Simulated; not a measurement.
(Et2In-mu-NHMe)2 (C10H28In2N2), relaxed as a singlet with RKS PBE-D4/def2-SVP, starting from the GFN2-xTB geometry. Force threshold 0.03 eV/Å.

In the def2 sets In takes a core potential; there is no spin–orbit coupling.

Start:

```csv
atom,x (Å),y (Å),z (Å)
In1,1.3726,-1.1055,0.7548
C2,1.2145,-3.3359,0.4220
C3,-0.1428,-3.7182,-0.1490
C4,2.7265,0.3872,1.7574
C5,2.9584,0.0762,3.2285
N6,0.9917,-0.2366,-1.3201
C7,1.9981,0.6871,-1.8351
In8,-1.0396,0.6494,-0.8055
C9,-2.5775,-0.5325,-1.9536
C10,-2.6447,-0.0555,-3.3971
C11,-0.6591,2.8350,-0.4505
C12,-1.9097,3.5528,0.0365
N13,-0.7549,-0.4070,1.1939
C14,-0.9775,0.3727,2.4079
H15,1.3991,-3.8593,1.3619
H16,2.0126,-3.6096,-0.2724
H17,-0.1698,-4.7738,-0.4301
H18,-0.9313,-3.5463,0.5848
H19,-0.3676,-3.1217,-1.0367
H20,3.6774,0.4080,1.2197
H21,2.2513,1.3648,1.6425
H22,3.6084,0.8238,3.6900
H23,2.0145,0.0623,3.7748
H24,3.4310,-0.9001,3.3455
H25,0.8854,-0.9908,-1.9980
H26,1.7021,1.1163,-2.8029
H27,2.1195,1.5061,-1.1235
H28,2.9739,0.1972,-1.9630
H29,-2.3118,-1.5917,-1.9132
H30,-3.5495,-0.4113,-1.4714
H31,-1.6770,-0.1701,-3.8880
H32,-3.3859,-0.6196,-3.9682
H33,-2.9178,0.9996,-3.4391
H34,-0.3046,3.2832,-1.3818
H35,0.1416,2.9172,0.2888
H36,-1.7188,4.6171,0.1951
H37,-2.7144,3.4597,-0.6945
H38,-2.2589,3.1253,0.9772
H39,-1.3737,-1.2163,1.2263
H40,-0.7446,-0.2064,3.3126
H41,-2.0183,0.7174,2.4857
H42,-0.3287,1.2501,2.3877
```

| step | energy (eV) | largest force component (eV/Å) | SCF passes |
| --- | --- | --- | --- |
| 1 | -24127.1118 | 0.886 | 24 |
| 2 | -24127.3181 | 0.400 | 20 |
| 3 | -24127.3914 | 0.161 | 20 |
| 4 | -24127.3971 | 0.075 | 21 |
| 5 | -24127.3996 | 0.022 | 20 |
| 6 | -24127.4009 | 0.050 | 20 |
| 7 | -24127.4019 | 0.065 | 20 |
| 8 | -24127.4032 | 0.113 | 19 |
| 9 | -24127.4045 | 0.078 | 22 |
| 10 | -24127.4059 | 0.041 | 20 |
| 11 | -24127.4067 | 0.119 | 20 |
| 12 | -24127.4082 | 0.086 | 21 |
| 13 | -24127.4093 | 0.039 | 21 |
| 14 | -24127.4102 | 0.040 | 20 |
| 15 | -24127.4108 | 0.100 | 19 |
| 16 | -24127.4116 | 0.043 | 14 |
| 17 | -24127.4122 | 0.005 | 22 |
| 18 | -24127.4133 | 0.019 | 20 |
| 19 (rejected) | -24127.4132 | 0.128 | 20 |
| 20 | -24127.4142 | 0.034 | 20 |
| 21 | -24127.4148 | 0.040 | 20 |
| 22 | -24127.4156 | 0.082 | 20 |
| 23 | -24127.4162 | 0.078 | 21 |
| 24 | -24127.4170 | 0.069 | 20 |
| 25 | -24127.4177 | 0.069 | 20 |
| 26 | -24127.4182 | 0.065 | 20 |
| 27 | -24127.4187 | 0.058 | 20 |
| 28 (rejected) | -24127.4171 | 0.218 | 22 |
| 29 | -24127.4191 | 0.009 | 22 |

Force components are those of the run's own axes.

End:

```xyz
42

In    1.303   -1.061    0.645
C     1.021   -3.214    0.275
C    -0.265   -3.521   -0.498
C     2.755    0.217    1.692
C     2.973   -0.114    3.171
N     0.912   -0.050   -1.354
C     1.911    0.919   -1.820
In   -1.126    0.765   -0.765
C    -2.609   -0.452   -1.853
C    -2.175   -0.845   -3.268
C    -0.821    2.911   -0.385
C    -2.001    3.628    0.279
N    -0.754   -0.272    1.225
C    -0.837    0.547    2.440
H     1.030   -3.737    1.255
H     1.913   -3.579   -0.276
H    -0.393   -4.609   -0.696
H    -1.174   -3.193    0.049
H    -0.296   -3.016   -1.487
H     3.711    0.163    1.129
H     2.386    1.259    1.569
H     3.704    0.572    3.655
H     2.033   -0.041    3.758
H     3.359   -1.145    3.315
H     0.786   -0.772   -2.078
H     1.611    1.435   -2.762
H     2.057    1.710   -1.056
H     2.911    0.461   -2.001
H    -2.792   -1.356   -1.232
H    -3.567    0.110   -1.876
H    -1.231   -1.432   -3.271
H    -2.935   -1.474   -3.785
H    -2.001    0.041   -3.915
H    -0.564    3.388   -1.355
H     0.093    2.985    0.244
H    -1.794    4.707    0.458
H    -2.921    3.578   -0.340
H    -2.256    3.186    1.265
H    -1.406   -1.064    1.311
H    -0.554   -0.011    3.362
H    -1.853    0.969    2.613
H    -0.142    1.409    2.363
```

By distances, no bond broke or formed. The bond that changes most is In1–C2, from 2.26 to 2.20 Å (atoms count from 1).

The force fell under the threshold at step 5, but the optimiser went on and released 0.020 eV more. No frequencies were taken in this run, so the end may be a saddle point.

It took 2.3 min on 2 threads of AMD EPYC 7R13 on a shared host and a share (18 GiB) of an NVIDIA H100 80GB HBM3.
